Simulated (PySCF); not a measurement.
Isomers of C4H6FNO.

All values: PBE0/pcSseg-1 (PySCF) at GFN2-xTB geometries, gas phase, one conformer each.

(1) Rank by HOMO energy, lowest first.
A. `[CH3:1][O:2][C@@:3]([CH3:4])([F:5])[C:6]#[N:7]` with C1–O2–C3–C4 179°
B. `[CH3:1][C:2](=[O:3])[NH:4]/[CH:5]=[CH:6]/[F:7]` with C1–C2–N4–C5 180°, C2–N4–C5–C6 180°
C. `[CH2:1]=[C:2]([F:3])[CH2:4][NH:5][CH:6]=[O:7]` with C1–C2–C4–N5 -106°, C2–C4–N5–C6 108°, C4–N5–C6–O7 4°
D. `[CH3:1][O:2][C@@H:3]([F:4])[CH2:5][C:6]#[N:7]` with C1–O2–C3–F4 70°, O2–C3–C5–C6 76°

(2) Rank by dipole moment, lowest first.
A. `[CH2:1]=[C:2]([F:3])[CH2:4][NH:5][CH:6]=[O:7]` with C1–C2–C4–N5 -106°, C2–C4–N5–C6 108°, C4–N5–C6–O7 4°
B. `[CH3:1][O:2][C@@H:3]([F:4])[CH2:5][C:6]#[N:7]` with C1–O2–C3–F4 70°, O2–C3–C5–C6 76°
C. `[CH3:1][O:2][C@@:3]([CH3:4])([F:5])[C:6]#[N:7]` with C1–O2–C3–C4 179°
D. `[CH3:1][C:2](=[O:3])[NH:4]/[CH:5]=[CH:6]/[F:7]` with C1–C2–N4–C5 180°, C2–N4–C5–C6 180°

(3) Rank by LUMO energy, lowest first.
A. `[CH3:1][C:2](=[O:3])[NH:4]/[CH:5]=[CH:6]/[F:7]` with C1–C2–N4–C5 180°, C2–N4–C5–C6 180°
B. `[CH3:1][O:2][C@@H:3]([F:4])[CH2:5][C:6]#[N:7]` with C1–O2–C3–F4 70°, O2–C3–C5–C6 76°
C. `[CH2:1]=[C:2]([F:3])[CH2:4][NH:5][CH:6]=[O:7]` with C1–C2–C4–N5 -106°, C2–C4–N5–C6 108°, C4–N5–C6–O7 4°

## Answers

(1) A (-9.06 eV), D (-8.88 eV), C (-7.60 eV), B (-6.59 eV).

(2) A (2.28 D), C (2.43 D), B (2.93 D), D (4.51 D).

(3) A (-0.17 eV), C (0.01 eV), B (0.66 eV).

All values together:

```csv
SMILES,μ (D),HOMO (eV),LUMO (eV),lowest IAO charge (e),highest IAO charge (e),lowest Hirshfeld charge (e),highest Hirshfeld charge (e)
C=C(F)CNC=O,2.28,-7.60,0.01,-0.486 (O),+0.308 (C),-0.284 (O),+0.139 (H)
CO[C@@H](F)CC#N,2.93,-8.88,0.66,-0.368 (O),+0.369 (C),-0.224 (N),+0.137 (C)
CO[C@@](C)(F)C#N,2.43,-9.06,0.06,-0.429 (C),+0.463 (C),-0.193 (N),+0.190 (C)
CC(=O)N/C=C/F,4.51,-6.59,-0.17,-0.483 (C),+0.442 (C),-0.274 (O),+0.183 (C)
```

Conformers: `[CH2:1]=[C:2]([F:3])[CH2:4][NH:5][CH:6]=[O:7]` with C1–C2–C4–N5 -106°, C2–C4–N5–C6 108°, C4–N5–C6–O7 4°; `[CH3:1][O:2][C@@H:3]([F:4])[CH2:5][C:6]#[N:7]` with C1–O2–C3–F4 70°, O2–C3–C5–C6 76°; `[CH3:1][O:2][C@@:3]([CH3:4])([F:5])[C:6]#[N:7]` with C1–O2–C3–C4 179°; `[CH3:1][C:2](=[O:3])[NH:4]/[CH:5]=[CH:6]/[F:7]` with C1–C2–N4–C5 180°, C2–N4–C5–C6 180°.

Cost: 4 timed runs behind this (PBE0/pcSseg-1 NMR shielding; inputs of 13 atoms) needed 12 to 18 s of wall time each, on one thread of Arm Neoverse V2 or Intel Xeon 6975P-C (where recorded). Some hosts were shared, so the times are rough.
